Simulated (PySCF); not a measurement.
Ionisation of 3-fluorotoluene

System: 3-fluorotoluene, `Cc1cccc(F)c1` (C7H7F). Coordinates in Å; atoms count from 1 in this order:
```
C     2.1969   -0.3884   -0.0407
C     0.7177   -0.1328   -0.0276
C    -0.1931   -1.1981   -0.0125
C    -1.5651   -0.9631    0.0226
C    -2.0639    0.3386    0.0415
C    -1.1548    1.3871    0.0238
F    -1.6078    2.6409    0.0377
C     0.2180    1.1724   -0.0106
H     2.4616   -1.1699   -0.7691
H     2.5432   -0.7350    0.9466
H     2.7627    0.5192   -0.2920
H     0.1809   -2.2251   -0.0297
H    -2.2612   -1.8052    0.0332
H    -3.1338    0.5519    0.0664
H     0.8859    2.0363   -0.0257
```

These are calculated values, ωB97X-D3(BJ)/ma-def2-TZVP in PySCF (grid level 2) at geometries from PBE0-D3(BJ)/def2-SVP. The prefix ma- adds one diffuse s and one diffuse p function on all atoms but H. Zero-point and thermal terms (298.15 K, 1 bar) come from unscaled PBE0-D3(BJ)/def2-SVP harmonic frequencies, with soft modes damped to free rotors in the entropy.

Frontier levels of the parent: HOMO -9.21 eV, LUMO 1.11 eV.

Oxidation to the radical cation:
| Quantity | Value |
| --- | --- |
| Vertical ionisation energy (electronic) | 8.98 eV |
| Adiabatic ionisation energy (with zero-point energy) | 8.76 eV |
| Adiabatic, electronic part | 8.81 eV |
| Vertical gap at the product's structure | 8.55 eV |
| Inner reorganisation energy (four-point) | 432 meV |
| Relaxation of product / of parent | 178 / 254 meV |
| ⟨S²⟩ of the product | 0.774 |
| Largest spin populations | C3 0.45, C5 0.29, C6 0.24, C2 0.14 |
| Largest changes of atomic charge | C3 0.17, C6 0.14, C5 0.13, F7 0.11 |
| Distances that move most (Å) | C2–C3 1.402 → 1.455; C5–C6 1.388 → 1.440; C6–F7 1.333 → 1.291; C1–C2 1.501 → 1.478 |

Measured values (NIST Chemistry WebBook, evaluated or the median of agreeing entries): adiabatic ionisation energy 8.91 eV (computed 8.76, difference -0.15).

Run with `OMP_NUM_THREADS=1 python redox_run.py task.json out` on 1 thread of Arm Neoverse V2, a shared host. Structures, frequencies and single points: 38 min of wall time.
